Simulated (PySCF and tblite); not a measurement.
Results of a calculation; reference values are marked as such.
**Conformers and averaged properties: C6H4N2O2, numbered as in [CH:1]#[C:2][c:3]1[n:4][nH:5][cH:6][c:7]1[C:8](=[O:9])[OH:10]**

Conformers came from 150 starts (ETKDG, MMFF94s, GFN2-xTB); geometries are GFN2-xTB. Free energies are CAM-B3LYP-D3(BJ)/pcSseg-1 (IEF-PCM, chloroform) single points with GFN2-xTB rigid-rotor and vibrational terms (modes under about 100 cm⁻¹ blended into free rotors). Symmetry numbers and mirror images are counted. Conformers within 2.5 kcal/mol (GFN2-xTB free energy) were kept, 4 at most. GIAO shieldings: CAM-B3LYP/pcSseg-1 (IEF-PCM, chloroform). Shifts are against TMS (¹H), TMS (¹³C) at the same level. (PySCF 2.14, tblite 0.8.)

Torsions listed: C3–C7–C8–O10, O9–C8–O10–H10.

```
conformer     shape  symmetry  E(GFN2) kcal/mol  E(DFT) kcal/mol  G(298.15 K) kcal/mol  weight %  dipole D
        1  180°, 0°        Cs              0.13             0.00                  0.00      59.8      5.10
        2    0°, 0°        Cs              0.00             0.20                  0.24      40.2      1.82
```

Weights (%) against temperature:

```tsv
T (K)	1	2	S(mix) cal/mol/K
250	61.7	38.3	1.32
298.15	59.8	40.2	1.34
350	58.4	41.6	1.35
```

Averaged shifts at 298.15 K. ¹H: 8.33 (H6, 1H), 3.28 (H1, 1H) ppm. ¹³C: 173.5 (C8), 146.2 (C6), 145.4 (C3), 125.5 (C7), 95.6 (C1), 80.4 (C2) ppm.

Coordinates of conformer 1 (Å):

```xyz
14

C     2.839   -1.162   -0.881
C     1.679   -1.066   -0.589
C     0.322   -0.941   -0.246
N    -0.517   -1.963   -0.231
N    -1.696   -1.466    0.137
C    -1.658   -0.145    0.364
C    -0.356    0.258    0.129
C     0.207    1.597    0.236
O     1.352    1.905    0.021
O    -0.719    2.503    0.616
H     3.854   -1.234   -1.135
H    -2.489   -2.086    0.212
H    -2.514    0.421    0.668
H    -0.306    3.378    0.677
```

Coordinates of conformer 2 (Å):

```xyz
14

C     0.378    2.992    0.134
C     0.570    1.813    0.019
C     0.798    0.432   -0.116
N     2.008   -0.076   -0.286
N     1.848   -1.394   -0.374
C     0.566   -1.771   -0.267
C    -0.174   -0.613   -0.095
C    -1.622   -0.541    0.066
O    -2.355   -1.501    0.068
O    -2.078    0.712    0.215
H     0.200    4.020    0.235
H     2.657   -1.981   -0.508
H     0.245   -2.791   -0.313
H    -3.042    0.697    0.318
```

The minima are those of GFN2-xTB; planar forms about aryl–S or allylic bonds may be saddles in DFT. H on N, O and S are left out: they exchange, and hydrogen bonds move them by several ppm. Shifts are unscaled: against experiment ¹³C can be off by 15 ppm or more and ¹H by 0.8 ppm.

Search and properties took 110 s on 1 thread of Intel Xeon Platinum 8375C @ 2.90GHz (shared host) (rough), launched as `OMP_NUM_THREADS=1 python ens_run.py task.json out`.


Conformer gaps in pcSseg-1 on xTB geometries can be 2 kcal/mol off for S=O, P=O and other polar bonds.